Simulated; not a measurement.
**Strength of the C–Si bond: C4H7ClSi → Si(CH3)2Cl + C2H**

Species: C4H7ClSi `C#C[Si](C)(C)Cl`, singlet; Si(CH3)2Cl, doublet; C2H `[C]#C`, doublet. 

Shapes, held fixed at every level: PBE0-D4/def2-TZVP. Programs: an electronic-structure code. Electronic energies: no zero-point or thermal term.

```tsv
level	kind	ΔE (kJ/mol)
HF/def2-TZVPP	Hartree–Fock	+432.3
r2SCAN-D4/def2-TZVPP	meta-GGA	+538.1
B3LYP-D4/def2-TZVPP	global hybrid	+553.2
PBE0-D4/def2-TZVPP	global hybrid	+552.0
wB97M-V/def2-TZVPP	range-separated hybrid	+578.2
wB97X-V/def2-TZVPP	range-separated hybrid	+573.4
B2PLYP/def2-TZVPP	double hybrid	+556.6
```

B2PLYP/def2-TZVPP gives ΔE = +556.6 kJ/mol; the levels span +432.3 to +578.2. The median of the levels is +553.2. Hartree–Fock misses the correlation of the pair that is broken and comes out low. No measured value is set beside it here. Spin contamination: C2H (⟨S²⟩ up to 1.11). Open shells run unrestricted unless RO is named.

Cost: 23 timed runs behind this (inputs of 3 to 13 atoms) took 0.75 s to 5.2 min of wall time each (median 3.9 s), on 2 to 4 threads of AMD EPYC 7R13 (where recorded), plus one NVIDIA H100 GPU for 7 of the runs. Some hosts and some GPUs were shared with other jobs. The program was a development build.
